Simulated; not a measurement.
A set of 12 reactions (ligand exchange), with CCSD(T)/CBS values in kJ/mol:

```csv
reaction,ΔE
`N[SiH2][InH2]` + `CCO` → `CC[O][InH2]` + `N[SiH3]`,-19.2
`[SiH3][S][GeH3]` + `[SH][GeH3]` → `[GeH3][S][GeH3]` + `[SiH3]S`,0.0
`COBF` + `[OH][InH2]` → `FB[O][InH2]` + CH₃OH,-21.3
`[SiH3][SiH]1BO1` + `O[Si]1(O)CO1` → `O[Si]1(O[SiH3])CO1` + `B1O[SiH2]1`,-97.7
`B[S][Al]([F])[F]` + CH₃NH₂ → `C[NH][Al]([F])[F]` + `BS`,17.5
`F[SiH2]B[SiH3]` + `[OH][Al]([O][SiH3])[O][SiH3]` → `[SiH3][O][Al]([O][SiH3])[O][SiH3]` + `B[SiH2]F`,-116.0
`CN([SiH2]O)[SiH2]F` + `[NH2][GeH2][OH]` → `O[SiH2][NH][GeH2][OH]` + `CN[SiH2]F`,-15.1
`OBF` + `OCO` → `OBOCO` + H–F,20.9
`[SiH3][SiH2][GeH3]` + H₂Se → `[SiH3][SeH]` + `[SiH3][GeH3]`,-52.3
`[BH2][Al]([CH2]F)[O]C` + `O[CH2][GeH3]` → `BO[CH2][GeH3]` + `C[O][AlH][CH2]F`,-181.5
`OBC(F)[SiH3]` + `[NH2][Al]([NH2])[OH]` → `[NH2][Al]([NH2])[O][SiH3]` + `OBCF`,-123.0
`N/C=C/[CH2][AlH2]` + `N[SiH2]CF` → `FC[SiH2][NH][AlH2]` + `C/C=C/N`,-122.2
```

Program: an electronic-structure code. Geometries: PBE0-D4/def2-TZVP. ΔE: electronic, gas phase. CCSD(T)/CBS is the MP2 limit (def2-TZVPP, def2-QZVPP) plus CCSD(T) − MP2 in def2-TZVPP, frozen cores. This one scheme is used for every species. Double bonds are as drawn, so ΔE can hold a change between cis and trans. Functionals use def2-TZVPP. B3LYP here is the variant with VWN-RPA as its local correlation; programs differ in this. Elements past krypton have def2 core potentials. For Ge, In, Se outer-core shells are correlated without core-valence functions, which leaves a few kJ/mol of doubt a bond. Scalar relativity is left out up to krypton. One conformer a species, not always the lowest. Close contacts that the SMILES don't draw, and that count in the energies: H···Al 1.92 Å in `B[S][Al]([F])[F]`; Al···F 2.01 Å in `FC[SiH2][NH][AlH2]`.

Problem. Give the mean, mean absolute and largest difference (level minus CCSD(T)/CBS, kJ/mol) for: PBE-D4, r2SCAN-D4, PBE0-D4, B3LYP-D4, ωB97X-V, B2PLYP, PBE, r2SCAN, PBE0, B3LYP, MP2/def2-QZVPP, HF/CBS(def2), MP2/CBS(def2), CCSD/CBS(def2). (Estimate.)

Solution. Computed: 
| level | mean | mean absolute | largest |
| --- | --- | --- | --- |
| PBE-D4 | 12.0 | 12.1 | 28.6 |
| r2SCAN-D4 | 4.1 | 5.3 | 14.0 |
| PBE0-D4 | 8.8 | 8.9 | 20.8 |
| B3LYP-D4 | -0.1 | 4.3 | -14.0 |
| ωB97X-V | 1.6 | 2.8 | 6.0 |
| B2PLYP | -1.7 | 4.6 | -11.3 |
| PBE | 12.4 | 12.5 | 29.6 |
| r2SCAN | 4.3 | 5.5 | 14.2 |
| PBE0 | 9.0 | 9.3 | 21.8 |
| B3LYP | 0.4 | 5.5 | -15.4 |
| MP2/def2-QZVPP | -2.7 | 3.7 | -8.5 |
| HF/CBS(def2) | -11.6 | 15.0 | -35.8 |
| MP2/CBS(def2) | -2.4 | 3.7 | -8.1 |
| CCSD/CBS(def2) | -1.4 | 2.5 | -4.6 |

The largest T1 diagnostic in the set is 0.017, for `B1O[SiH2]1` (customary mark 0.02).

CCSD(T)/CBS is a level of theory with its own doubt, and the functionals carry their triple-zeta basis error, so these figures describe this set and don't rank the functionals.

Wall times of runs on species here (2 to 16 atoms): PBE-D4/def2-TZVPP single point (48 runs), 0.2 to 5.5 s each on 2 to 8 threads, plus one NVIDIA H100 GPU for 4 of the runs; r2SCAN-D4/def2-TZVPP single point (48 runs), 0.5 to 9 s each on 2 to 8 threads, plus one NVIDIA H100 GPU for 4 of the runs; MP2/def2-QZVPP single point (38 runs), 3.6 to 35 s each on 2 to 8 threads, plus one NVIDIA H100 GPU for 5 of the runs; PBE0-D4/def2-TZVP vibrational analysis (39 runs), 1.2 s to 5.3 min each on 2 to 8 threads, plus one NVIDIA H100 GPU for 2 of the runs. They ran on various AMD EPYC, Arm Neoverse and Intel Xeon processors (where recorded). Some hosts and some GPUs were shared, and the program was a development build.
